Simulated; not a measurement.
Reactions of C₃H₈Te, SMILES `CCC[TeH]`.

Program: an electronic-structure code. Geometries: PBE0-D4/def2-TZVP. ΔE: electronic, gas phase. CBS: MP2 limit from def2 TZ/QZ plus the TZ coupled-cluster correction, frozen cores. This one scheme is used for every species, atoms too. Open shells (•) are unrestricted, without spin–orbit coupling. Spin–orbit coupling would lower the free atoms: a little for C; strongly for Te. def2 core potentials past Kr. For Te outer-core shells are correlated without core-valence functions, so the limit isn't a true one: a few kJ/mol of doubt a bond, and 10 to 20 or more in all where bonds break to atoms. Each species was taken in one conformer, which may not be the lowest.

```json
{"reaction": "`CCC[TeH]` → 3 C• + 8 H• + Te•", "CCSD/CBS(def2) (kJ/mol)": "4260"}
{"reaction": "`CCC[TeH]` + CH₃OH → `OC[TeH]` + propane", "CCSD/CBS(def2) (kJ/mol)": "-2"}
{"reaction": "`CCC[TeH]` + `C#CC` → `C#CC[TeH]` + propane", "CCSD/CBS(def2) (kJ/mol)": "7"}
{"reaction": "`CCC[TeH]` → `[CH2]` (triplet) + `CC[TeH]`", "CCSD/CBS(def2) (kJ/mol)": "426"}
{"reaction": "`CCC[TeH]` + NH₃ → `NC[TeH]` + ethane", "CCSD/CBS(def2) (kJ/mol)": "45"}
{"reaction": "`CCC[TeH]` + `CCCCCC(C)C` → `CCCCCC(C)(C)C` + `CC[TeH]`", "CCSD/CBS(def2) (kJ/mol)": "-1"}
{"reaction": "`CCC[TeH]` + `OBO` → `OB(O)[TeH]` + propane", "CCSD/CBS(def2) (kJ/mol)": "-63"}
```

Task: Give the CCSD(T)/CBS values in the same order. (Estimate.)

Result: the program gave: 4315, -3, 6, 438, 47, -3, -62 kJ/mol.

Largest T1 diagnostic: 0.013, for `OBO`.

Wall-clock times of runs on species here (3 to 29 atoms): PBE0-D4/def2-TZVP relaxation (15 runs), 2.4 to 52 s each on 2 to 6 threads, plus one NVIDIA H100 GPU for 2 of the runs; PBE0-D4/def2-TZVP vibrational analysis (11 runs), 1.9 s to 2 min each on 2 to 4 threads. They ran on various AMD EPYC and Arm Neoverse processors (where recorded). Some hosts and some GPUs were shared, so the times are rough. The program was a development build.
